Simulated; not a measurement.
Reactions of CH5AlBFO, SMILES `C[BH][Al]([OH])[F]`.

Program: an electronic-structure code. Geometries: PBE0-D4/def2-TZVP. ΔE: electronic, gas phase. CCSD(T)/CBS is the MP2 limit (def2-TZVPP, def2-QZVPP) plus CCSD(T) − MP2 in def2-TZVPP, frozen cores. This one scheme is used for every species. Double bonds are as drawn, so ΔE can hold a change between cis and trans. Functionals use def2-TZVPP. B3LYP here is the variant with VWN-RPA as its local correlation; programs differ in this. For Se outer-core shells are correlated without core-valence functions, which leaves a few kJ/mol of doubt a bond. Scalar relativity is left out up to krypton. One conformer a species, not always the lowest. Close contacts that the SMILES don't draw, and that count in the energies: Cl···Al 2.59 Å in `[OH][Al]([F])[CH2]Cl`; Se···Al 2.74 Å in `[OH][Al]([F])[CH2][SeH]`.

```json
{"reaction": "`C[BH][Al]([OH])[F]` + NH₃ → `[NH2][Al]([OH])[F]` + `BC`", "B3LYP-D4 (kJ/mol)": "-109", "ωB97M-V (kJ/mol)": "-110", "PBE0-D4 (kJ/mol)": "-99"}
{"reaction": "`C[BH][Al]([OH])[F]` + H₂O → `[OH][Al]([OH])[F]` + `BC`", "B3LYP-D4 (kJ/mol)": "-156", "ωB97M-V (kJ/mol)": "-156", "PBE0-D4 (kJ/mol)": "-143"}
{"reaction": "`C[BH][Al]([OH])[F]` + H₂S → `[OH][Al]([F])[SH]` + `BC`", "B3LYP-D4 (kJ/mol)": "-130", "ωB97M-V (kJ/mol)": "-133", "PBE0-D4 (kJ/mol)": "-128"}
{"reaction": "`C[BH][Al]([OH])[F]` + `ClCCl` → `[OH][Al]([F])[CH2]Cl` + `CBCl`", "B3LYP-D4 (kJ/mol)": "-198", "ωB97M-V (kJ/mol)": "-205", "PBE0-D4 (kJ/mol)": "-197"}
{"reaction": "`C[BH][Al]([OH])[F]` + `FCC[SiH2]Cl` → `[OH][Al]([F])[CH2]CF` + `CB[SiH2]Cl`", "B3LYP-D4 (kJ/mol)": "-12", "ωB97M-V (kJ/mol)": "-10", "PBE0-D4 (kJ/mol)": "-12"}
{"reaction": "`C[BH][Al]([OH])[F]` + `[CH3][Al-]1([F])[O]C(C(F)(F)F)=CC(C(F)(F)F)=[O+]1` → `[OH][Al-]1([F])[O]C(C(F)(F)F)=CC(C(F)(F)F)=[O+]1` + `C[BH][Al]([CH3])[F]`", "B3LYP-D4 (kJ/mol)": "14", "ωB97M-V (kJ/mol)": "15", "PBE0-D4 (kJ/mol)": "13"}
{"reaction": "`C[BH][Al]([OH])[F]` + CH₃OH → `C[O][Al]([OH])[F]` + `BC`", "B3LYP-D4 (kJ/mol)": "-154", "ωB97M-V (kJ/mol)": "-152", "PBE0-D4 (kJ/mol)": "-139"}
{"reaction": "`C[BH][Al]([OH])[F]` + `CNCO` → `CBNCO` + `[CH3][Al]([OH])[F]`", "B3LYP-D4 (kJ/mol)": "-259", "ωB97M-V (kJ/mol)": "-263", "PBE0-D4 (kJ/mol)": "-254"}
{"reaction": "`C[BH][Al]([OH])[F]` + `F[SiH2]OC[SeH]` → `CBO[SiH2]F` + `[OH][Al]([F])[CH2][SeH]`", "B3LYP-D4 (kJ/mol)": "-259", "ωB97M-V (kJ/mol)": "-268", "PBE0-D4 (kJ/mol)": "-259"}
{"reaction": "`C[BH][Al]([OH])[F]` + `CO/C=C/O` → `C[O][Al]([OH])[F]` + `CB/C=C/O`", "B3LYP-D4 (kJ/mol)": "-271", "ωB97M-V (kJ/mol)": "-269", "PBE0-D4 (kJ/mol)": "-261"}
```

Q: Give the CCSD(T)/CBS values in the same order. (An estimate is asked.)

A: the program gave: -110, -154, -133, -201, -10, 13, -152, -259, -269, -273 kJ/mol.

Largest T1 diagnostic: 0.015, for `[OH][Al-]1([F])[O]C(C(F)(F)F)=CC(C(F)(F)F)=[O+]1`.

Wall-clock times of runs on species here (3 to 20 atoms): PBE0-D4/def2-TZVPP single point (27 runs), 0.2 to 5.5 s each on 2 to 11 threads, plus one NVIDIA H100 GPU for 2 of the runs; B97M-V/def2-TZVPP single point (23 runs), 0.55 to 26 s each on 2 to 11 threads, plus one NVIDIA H100 GPU for 2 of the runs; wB97M-V/def2-TZVPP single point (27 runs), 0.55 to 19 s each on 2 to 11 threads, plus one NVIDIA H100 GPU for 2 of the runs; MP2/def2-QZVPP single point (20 runs), 6 to 38 s each on 2 to 11 threads, plus one NVIDIA H100 GPU for 2 of the runs; PBE0-D4/def2-TZVP relaxation (27 runs), 0.6 s to 2.2 min each on 2 to 11 threads, plus one NVIDIA H100 GPU for 2 of the runs; PBE0-D4/def2-TZVP vibrational analysis (21 runs), 0.8 s to 6.2 min each on 2 to 4 threads. They ran on various AMD EPYC, Arm Neoverse and Intel Xeon processors (where recorded). Some hosts were shared, so the times are rough. The program was a development build.
